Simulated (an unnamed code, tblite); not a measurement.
Two members of one family (Series Nb(NEt)X3), computed with the unnamed code in the gas phase; def2 core potentials for Nb, no spin–orbit coupling. The two geometries come from different levels. A negative affinity means that the extra electron isn't bound at that geometry and level; within about 0.2 eV of zero the sign isn't settled. Binding counts from free atoms in the multiplicity of their measured ground term, without zero-point energy. Singlets are spin-restricted. A dash marks a value that wasn't run or was left out as unsound. The structures are stationary points that may keep the symmetry of their start. Remarks come from the PBE and PBE0 runs and from stability tests at other levels; not every state was tested. A HOMO above zero means that the electron is unbound at that level and held by the basis, or that self-interaction error raises the level; the energy of removing that electron tells which. HOMO above LUMO (over both spins in singlets and doublets, within one spin in higher multiplets; at PBE or PBE0), or a gap under 0.15 eV within one spin, warns that the state may not be the lowest or that an electron is smeared out.

First: Nb(NEt)F3 (singlet, charge 0, PBE-D4/def2-SVP geometry).

```xyz
12

Nb    0.4151   -2.1423   -0.2919
N     0.2694   -0.5008    0.3071
C     0.1231    0.8536    0.7415
C    -0.5816    1.7301   -0.2993
H    -0.4459    0.8669    1.7010
H     1.1300    1.2709    0.9751
H    -0.6780    2.7701    0.0711
H    -0.0085    1.7493   -1.2477
H    -1.5959    1.3418   -0.5169
F     1.2677   -3.1393    1.0627
F     1.4425   -2.0516   -1.8704
F    -1.3379   -2.7487   -0.6322
```

```
               level  HOMO (eV)  LUMO (eV)  gap (eV)  vertical EA (eV)  binding per atom (eV)
   PBE-D4/def2-TZVPD      -6.67      -2.43      4.25             -0.29                   4.63
 r2SCAN-D4/def2-TZVP      -6.94      -2.32      4.62                 –                   4.47
r2SCAN-D4/def2-TZVPD      -6.93      -2.31      4.62             -0.41                   4.47
    PBE0-D4/def2-SVP      -7.99      -1.52      6.47                 –                   4.50
  PBE0-D4/def2-TZVPD      -8.03      -1.59      6.44             -0.26                   4.44
```

Metal–donor distances: 1 × N 1.75 Å, 3 × F 1.89 Å. The relaxed triplet lies at 2.74 eV (r2SCAN-D4/def2-TZVP) to 2.93 eV (PBE-D4/def2-TZVP) from the singlet. Remarks: HOMO above zero (-1 doublet), gap within one spin near zero at PBE or PBE0 (-1 doublet).

Second: Nb(NEt)Cl3 (singlet, charge 0, B3LYP-D4/def2-SVP geometry).

```xyz
12

Nb    1.731    0.667   -1.099
N     0.182    0.075   -0.598
C    -1.081   -0.407   -0.128
C    -1.149   -0.450    1.400
H    -1.877    0.244   -0.532
H    -1.250   -1.415   -0.551
H    -2.131   -0.826    1.726
H    -0.370   -1.114    1.805
H    -1.002    0.554    1.825
Cl    1.702    0.717   -3.413
Cl    3.295   -0.821   -0.265
Cl    1.950    2.776   -0.172
```

Q: Estimate the same table for the second.

A: 
```json
{"level": "PBE-D4/def2-TZVPD", "HOMO (eV)": "-6.92", "LUMO (eV)": "-3.45", "gap (eV)": "3.47", "vertical EA (eV)": "0.94", "binding per atom (eV)": "4.24"}
{"level": "r2SCAN-D4/def2-TZVP", "HOMO (eV)": "-7.19", "LUMO (eV)": "-3.37", "gap (eV)": "3.81", "vertical EA (eV)": "–", "binding per atom (eV)": "4.12"}
{"level": "r2SCAN-D4/def2-TZVPD", "HOMO (eV)": "-7.19", "LUMO (eV)": "-3.38", "gap (eV)": "3.81", "vertical EA (eV)": "1.03", "binding per atom (eV)": "4.12"}
{"level": "PBE0-D4/def2-SVP", "HOMO (eV)": "-8.18", "LUMO (eV)": "-2.59", "gap (eV)": "5.59", "vertical EA (eV)": "–", "binding per atom (eV)": "4.15"}
{"level": "PBE0-D4/def2-TZVPD", "HOMO (eV)": "-8.21", "LUMO (eV)": "-2.71", "gap (eV)": "5.50", "vertical EA (eV)": "1.25", "binding per atom (eV)": "4.10"}
```

Metal–donor distances: 1 × N 1.73 Å, 3 × Cl 2.31 Å. The relaxed triplet lies at 2.77 eV (PBE0-D4/def2-TZVP) to 2.96 eV (PBE-D4/def2-TZVP) from the singlet. Remarks: HOMO above zero (-1 doublet).

Cost: 56 timed runs behind this (inputs of 12 atoms) took up to 93 s of wall time each (median 7 s), on 1 to 4 threads of Arm Neoverse V2. For example: PBE0-D4/def2-SVP single point in the unnamed code (2 runs), 1.6 to 2.6 s each on 4 threads; PBE-D4/def2-SVP relaxation in the unnamed code, 9 s on 4 threads; PBE-D4/def2-TZVPD single point in the unnamed code (4 runs), 3.6 to 25 s each on 4 threads; PBE0-D4/def2-TZVP single point in the unnamed code (6 runs), 4 to 36 s each on 4 threads; B3LYP-D4/def2-SVP relaxation in the unnamed code, 18 s on 4 threads; r2SCAN-D4/def2-TZVPD single point in the unnamed code (4 runs), 7 to 58 s each on 4 threads. This isn't a like-for-like benchmark. The hosts were shared with other jobs. The unnamed code was a development build.
